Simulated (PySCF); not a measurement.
**A survey of 19F NMR shifts**

Method: shielding tensors at PBE0/pcSseg-1 (GIAO), GFN2-xTB structure, in PySCF 2.14.0 with density-fitted response routines (rapidly exchanging positions averaged, no relativistic terms, one conformer, no solvent model).

Shieldings were converted by a linear fit to measured shifts: 19F (scatter 6.0 ppm rms, 7.0 ppm with the 5 outliers that the fit left out vs CFCl3, solution or neat liquid, with a term for F on sp3 carbon). A few per cent of atoms miss by over 2 rms, more outside the fitted compound classes.

Task: Give the 19F shifts of `CCC([SiH2]OC)=C(F)F`.

Result: 
| compound | environment | δ (ppm) |
| --- | --- | --- |
| [CH3:1][CH2:2][C:3]([SiH2:4][O:5][CH3:6])=[C:7]([F:8])[F:9] | F8: vinylic fluorine | -74.3 |
| [CH3:1][CH2:2][C:3]([SiH2:4][O:5][CH3:6])=[C:7]([F:8])[F:9] | F9: vinylic fluorine | -82.0 |

Task: Match the shifts -115.1, -124.1, -163.8 ppm to `COCOCF`, `Fc1cncc(F)c1`, `O=C1C=C(C(F)F)C(=O)C1`.

Result: -115.1: O=C1C=C(C(F)F)C(=O)C1 (fluorine of a CF2 group); -124.1: Fc1cncc(F)c1 (aryl fluorine); -163.8: COCOCF (fluorine on an sp3 carbon).

Timing: 4 timed runs behind this (PBE0/pcSseg-1 NMR shielding; inputs of 11 to 19 atoms) needed 14 to 72 s of wall time each, on one thread of Arm Neoverse V1 or Arm Neoverse V2 (where recorded). Some hosts were shared with other jobs, which can slow a run.
